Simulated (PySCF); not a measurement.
Predicted microwave data (wB97X-D/def2-SVPD in PySCF (dipole) on a GFN2-xTB geometry, gas phase) for one isomer of C6H9OP:

```
Rotational constants : A = 3551, B = 1260, C = 1018 MHz
Dipole components    : |μa| = 0.07 D, |μb| = 0.61 D, |μc| = 1.38 D
Inertial defect      : -46.97 u·Å²
κ                    : -0.81
```

Question: Which candidate fits, each taken in the one conformer that was computed?
A. `[CH:1]#[C:2][CH2:3][P@@:4]1(=[O:5])[CH2:6][C@H:7]1[CH3:8]` with C2–C3–P4–O5 71°
B. `[CH3:1][O:2][CH:3]1[CH:4]=[CH:5][PH:6][CH:7]=[CH:8]1` with C1–O2–C3–C4 159°, O2–C3–C4–C5 169°, C4–C5–P6–C7 -38°, C5–P6–C7–C8 39°, O2–C3–C8–C7 -166°
C. `[CH3:1][P:2]([CH3:3])[c:4]1[cH:5][cH:6][cH:7][o:8]1` with C1–P2–C4–C5 37°
D. `[CH3:1][CH:2]([CH3:3])[c:4]1[o:5][cH:6][cH:7][p:8]1` with C1–C2–C4–O5 61°

Answer: C. It is CP(C)c1ccco1, an asymmetric top, point group C1. The candidates at the same level (rigid rotor, commonest isotopes):

```json
{"SMILES": "CC(C)c1occp1", "A (MHz)": "3201", "B (MHz)": "1274", "C (MHz)": "1131", "μa (D)": "0.47", "μb (D)": "1.12", "μc (D)": "0.00", "Δ (u·Å²)": "-107.96", "point group": "Cs", "rotor": "asymmetric top"}
{"SMILES": "C#CC[P@@]1(=O)C[C@H]1C", "A (MHz)": "2336", "B (MHz)": "1448", "C (MHz)": "1092", "μa (D)": "0.67", "μb (D)": "3.63", "μc (D)": "2.26", "Δ (u·Å²)": "-102.76", "point group": "C1", "rotor": "asymmetric top"}
{"SMILES": "CP(C)c1ccco1", "A (MHz)": "3551", "B (MHz)": "1260", "C (MHz)": "1018", "μa (D)": "0.07", "μb (D)": "0.61", "μc (D)": "1.38", "Δ (u·Å²)": "-46.97", "point group": "C1", "rotor": "asymmetric top"}
{"SMILES": "COC1C=CPC=C1", "A (MHz)": "4073", "B (MHz)": "1103", "C (MHz)": "933.1", "μa (D)": "0.38", "μb (D)": "0.69", "μc (D)": "0.02", "Δ (u·Å²)": "-40.58", "point group": "C1", "rotor": "asymmetric top"}
```

`CC(C)c1occp1` has C 11 % too high; `C#CC[P@@]1(=O)C[C@H]1C` has A 34 % too low; `COC1C=CPC=C1` has A 15 % too high. No structure here is proved a minimum.

Run times: 4 timed runs behind this (TDDFT wB97X-D/def2-SVPD; inputs of 17 atoms) took 58 s to 2.3 min of wall time each, on one thread of Arm Neoverse N1 or Arm Neoverse V1 (where recorded). Some hosts were shared with other jobs.
